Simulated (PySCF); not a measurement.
## Computed structure and properties of NoCl2

System: NoCl2 (singlet); start: template (C2v). Method: PySCF 2.14.0, RKS PBE0, No Stuttgart RSC 1997 with ECP60, Cl def2-SVP; non-relativistic Hamiltonian with scalar-relativistic core potentials where named; density fitting; no spin-orbit coupling.

Input of the relaxation:

```python
mol = gto.M(atom='''
No     0.00000     0.00000    -0.23723
Cl     2.49400    -0.00000     0.87887
Cl    -2.49400     0.00000     0.87887''',
    basis={'No': 'Stuttgart RSC 1997', 'Cl': 'def2-SVP'},
    ecp={'No': 'Stuttgart RSC 1997'},
    charge=0, spin=0)
mf = dft.RKS(mol, xc='PBE0')
mf.grids.atom_grid = (50, 194)  # f atoms: unpruned, at least (60, 302)
mf = mf.density_fit()  # fitting sets: No AutoAux, Cl def2-universal-JKFIT
mf.conv_tol = 1e-08; mf.max_cycle = 55
mf.kernel(dm0)  # dm0: converged density of the start geometry
# quasi-Newton relaxation in Cartesian coordinates to a largest gradient under 0.00045 Eh/bohr, steps kept in the point group
```

Run from Python with OMP_NUM_THREADS=2; the lines above give its settings. Where DIIS fails, smearing, a level shift and second-order steps follow.
It took 43 s on 2 threads of AMD EPYC 7R43 64-Core Processor (Zen 3) (shared host), from the converged density of the start.

Course of the relaxation:

| step | energy above end (eV) | largest force component within the symmetry (eV/Å) |
| --- | --- | --- |
| 0 | 0.4249 | 1.471 |
| 1 | 0.1078 | 0.774 |
| 2 | 0.0277 | 0.468 |
| 3 | 0.0063 | 0.060 |
| 4 | 0.0010 | 0.071 |
| 5 | 0.0001 | 0.018 |
| 6 | 0.0000 | 0.001 |

Relaxed geometry (C2v):

```xyz
3

No    0.0000    0.0000   -0.3023
Cl    2.1865    0.0000    0.9114
Cl   -2.1865    0.0000    0.9114
```

```
     contact      Å
No1–Cl2 (Cl)  2.501
No1–Cl3 (Cl)  2.501
```

On the finer grid (75, 302):

- HOMO: -7.40 eV
- LUMO: -2.33 eV
- Dipole about the centre of mass: 6.38 D
- Set of Mulliken populations of No1 outside the core potential: s 4.33, p 12.10, d 10.69, f 13.99
- D3(BJ) dispersion energy (not in the energies): -0.065 eV

```json
{"atom": "No1", "Mulliken (e)": "0.89", "Löwdin (e)": "0.41", "spin (e)": "0.00"}
{"atom": "Cl2", "Mulliken (e)": "-0.45", "Löwdin (e)": "-0.21", "spin (e)": "0.00"}
{"atom": "Cl3", "Mulliken (e)": "-0.45", "Löwdin (e)": "-0.21", "spin (e)": "0.00"}
```

On the grid (50, 194), as all that follows. Harmonic modes: a minimum; lowest 66 cm⁻¹ (negative: unstable), highest 302 cm⁻¹, zero-point energy 0.041 eV.

Taking off one Cl (charge -1, singlet; the rest: singlet) in vacuum, both parts rigid, costs 8.26 eV; the small basis without counterpoise inflates it. Most of it is the attraction of opposite charges; other ways to part are cheaper, and one spin state was tried for the rest.

Rigid scan of Cl along the line from its metal:

```json
{"distance to Cl2 (Å)": "2.20", "energy (eV)": "0.678"}
{"distance to Cl2 (Å)": "2.30", "energy (eV)": "0.263"}
{"distance to Cl2 (Å)": "2.40", "energy (eV)": "0.058"}
{"distance to Cl2 (Å)": "2.50", "energy (eV)": "0.000"}
{"distance to Cl2 (Å)": "2.60", "energy (eV)": "0.045"}
{"distance to Cl2 (Å)": "2.70", "energy (eV)": "0.161"}
{"distance to Cl2 (Å)": "2.90", "energy (eV)": "0.519"}
{"distance to Cl2 (Å)": "3.20", "energy (eV)": "1.179"}
{"distance to Cl2 (Å)": "3.60", "energy (eV)": "2.037"}
{"distance to Cl2 (Å)": "4.10", "energy (eV)": "2.894"}
```

One start shape was tried, so this needn't be the lowest isomer.

No other spin state of this charge was computed.
